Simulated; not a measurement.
Results of a calculation; reference values are marked as such.
The germanium ion Ge+, configuration [Ar] 3d10 4s2 4p1. Level of theory: Dirac Kohn-Sham, PBEsol, spin-unpolarised, spherical densities, finite nucleus; open shells fill j = l - 1/2 first; Fermi nuclear charge, rms radius 4.0742 fm (a radial shooting solver on a logarithmic mesh with Libxc functionals).

Radial electron density D(r) = 4 pi r^2 rho(r):

```
   r/bohr * D(r) (the largest magnitude, 45.7, reaches the edge; | marks zero)
 0.005388 |       *
 0.006173 |         *
 0.007073 |           *
 0.008103 |              *
 0.009284 |                 *
  0.01064 |                    *
  0.01219 |                        *
  0.01396 |                            *
  0.01599 |                                *
  0.01832 |                                    *
  0.02116 |                                        *
  0.02425 |                                           *
  0.02778 |                                              *
  0.03182 |                                               *
  0.03646 |                                              *
  0.04177 |                                             *
  0.04786 |                                          *
  0.05483 |                                        *
  0.06282 |                                      *
  0.07197 |                                     *
  0.08245 |                                       *
  0.09447 |                                          *
   0.1082 |                                               *
    0.125 |                                                    *
   0.1432 |                                                      *
   0.1641 |                                                     *
    0.188 |                                                 *
   0.2153 |                                          *
   0.2467 |                                  *
   0.2827 |                            *
   0.3238 |                          *
    0.371 |                            *
   0.4251 |                               *
    0.487 |                                 *
   0.5579 |                                 *
   0.6392 |                              *
   0.7382 |                        *
   0.8458 |                 *
    0.969 |            *
     1.11 |       *
    1.272 |     *
    1.457 |   *
    1.669 |  *
    1.913 | *
    2.191 | *
    2.511 |*
    2.876 |*
    3.295 |*
    3.806 *
     4.36 *
    4.995 *
    5.723 *
    6.557 *
    7.512 *
    8.606 *
```

D(r) has 3 maxima, at r = 0.0329, 0.148, 0.515 bohr, and minima at 0.0697, 0.326 bohr, inside which lie 2.10, 10.98 electrons.

Cost: the run behind this took 0.12 s (wall time) on one thread (processor not recorded).
